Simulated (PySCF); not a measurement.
A species of formula C7H13PSi has this rotational fingerprint, computed with PBE0/pcSseg-1 in PySCF (dipole) on a GFN2-xTB geometry, gas phase:

| Quantity | Value |
| --- | --- |
| Rotational constants | A = 2075, B = 771.3, C = 744.2 MHz |
| Dipole components | \|μa\| = 0.10 D, \|μb\| = 0.40 D, \|μc\| = 1.58 D |
| Inertial defect | -219.78 u·Å² |
| κ | -0.96 |

Question: Which structure is it? (One computed conformer of each.)
A. `[CH3:1][SiH:2]([CH3:3])[P:4]1[CH:5]=[CH:6][CH2:7][CH:8]=[CH:9]1` with C1–Si2–P4–C5 173°, Si2–P4–C5–C6 -124°, C5–C6–C7–C8 28°, C6–C7–C8–C9 -28°, Si2–P4–C9–C8 123°
B. `[CH3:1][CH2:2][p:3]1[cH:4][cH:5][c:6]([CH3:7])[c:8]1[SiH3:9]` with C1–C2–P3–C4 78°
C. `[CH2:1]=[CH:2][C:3]1=[C:4]([SiH3:5])[CH2:6][CH2:7][P:8]1[CH3:9]` with C1–C2–C3–C4 -179°, C3–C4–C6–C7 -14°, C4–C6–C7–P8 21°, C6–C7–P8–C9 78°, C2–C3–P8–C7 -170°

Answer: A. It is C[SiH](C)P1C=CCC=C1, a near-prolate asymmetric top, point group C1. The candidates at the same level (rigid rotor, commonest isotopes):

| SMILES | A (MHz) | B (MHz) | C (MHz) | μa (D) | μb (D) | μc (D) | Δ (u·Å²) | point group | rotor |
| --- | --- | --- | --- | --- | --- | --- | --- | --- | --- |
| C[SiH](C)P1C=CCC=C1 | 2075 | 771.3 | 744.2 | 0.10 | 0.40 | 1.58 | -219.78 | C1 | near-prolate asymmetric top |
| C=CC1=C([SiH3])CCP1C | 1488 | 999.7 | 686.2 | 0.30 | 0.77 | 0.81 | -108.56 | C1 | asymmetric top |
| CCp1ccc(C)c1[SiH3] | 1598 | 927.1 | 654.2 | 0.16 | 0.90 | 1.22 | -88.77 | C1 | asymmetric top |

`C=CC1=C([SiH3])CCP1C` has B 30 % too high; `CCp1ccc(C)c1[SiH3]` has A 23 % too low. No structure here is proved a minimum.

Time and hardware: 3 timed runs behind this (PBE0/pcSseg-1 NMR shielding; inputs of 22 atoms) needed 64 s to 2.7 min of wall time each, on one thread of Arm Neoverse N1 or Arm Neoverse V1 (where recorded). Some hosts were shared with other jobs, which can slow a run.
